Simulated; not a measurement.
The mean radii <r> (bohr) of the occupied orbitals of an atom or ion are listed with their occupations. Calculated with a radial shooting solver on a logarithmic mesh with Libxc functionals: Dirac Kohn-Sham, BLYP, spin-unpolarised, spherical densities, finite nucleus; Fermi nuclear charge, rms radius of each element as measured or else 0.836 A^(1/3) + 0.57 fm.

orbital  occ.      <r>
1s1/2       2  0.01258
2s1/2       2  0.05081
2p1/2       2  0.04061
2p3/2       1  0.05093

Name the element and its charge. Open shells, if any, fill j = l - 1/2 first.

Answer. Z = 97, berkelium, charge +90: Bk90+ in [He] 2s2 2p3. The 1s radius gives Z: for a bare nucleus <r> = (2 gamma + 1)/(2Z) with gamma = sqrt(1 - (Z/c)^2), 0.01244 bohr for Z = 97, and screening makes it slightly larger (0.01258 here). The occupations add up to 7, and the charge is Z minus that.

Time and hardware: the run behind this took 0.04 s on one thread (processor not recorded).
